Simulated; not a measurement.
The same molecule with X = B, Ga, In. PBE0-D4/def2-TZVP geometries, multiplicity 1. Each molecule was computed in one conformer, which needn't be the lowest.

Elements past krypton have def2 core potentials. Scalar relativity is left out up to krypton.

```
 X                molecule  mean X–F bond length / Å  mean X–N bond length / Å  mean X–O bond length / Å  LUMO energy (PBE/def2-TZVPP) / eV  HOMO–LUMO gap (ωB97M-V/def2-TZVPP) / eV  LUMO energy (PBE0/def2-TZVPP) / eV
Ga  `C[N](C)[Ga]([OH])[F]`                     1.756                     1.794                     1.773                              -1.62                                    10.07                               -0.66
In  `C[N](C)[In]([OH])[F]`                     1.958                     1.984                     1.966                              -2.63                                     8.96                               -1.71
```

Task: Give the row for X = B, `CN(C)B(O)F`. (Estimate.)

Result: Computed: 
```csv
X,molecule,mean X–F bond length / Å,mean X–N bond length / Å,mean X–O bond length / Å,LUMO energy (PBE/def2-TZVPP) / eV,HOMO–LUMO gap (ωB97M-V/def2-TZVPP) / eV,LUMO energy (PBE0/def2-TZVPP) / eV
B,`CN(C)B(O)F`,1.340,1.409,1.365,-0.32,11.24,0.51
```

From B to In the mean X–F bond length rises at each step, by 0.618 Å in all; the mean X–N bond length rises at each step, by 0.575 Å in all; the mean X–O bond length rises at each step, by 0.601 Å in all; the LUMO energy (PBE/def2-TZVPP) falls at each step, by 2.31 eV in all; the HOMO–LUMO gap (ωB97M-V/def2-TZVPP) falls at each step, by 2.28 eV in all; the LUMO energy (PBE0/def2-TZVPP) falls at each step, by 2.22 eV in all. Bonds lengthen as the atom grows down the group.

Positive LUMOs are unbound, so they and the gaps depend on the basis.

Wall-clock times of runs on species here (13 atoms): PBE0-D4/def2-TZVPP single point (3 runs), 2.2 to 15 s each; wB97M-V/def2-TZVPP single point (3 runs), 6.5 to 14 s each; B97M-V/def2-TZVPP single point, 14 s; PBE0-D4/def2-TZVP relaxation (3 runs), 27 to 49 s each; PBE0-D4/def2-TZVP vibrational analysis, 2.1 min. They ran on one NVIDIA H100 GPU, with 2 threads of AMD EPYC 7R13. The hosts and some GPUs were shared, and the program was a development build.
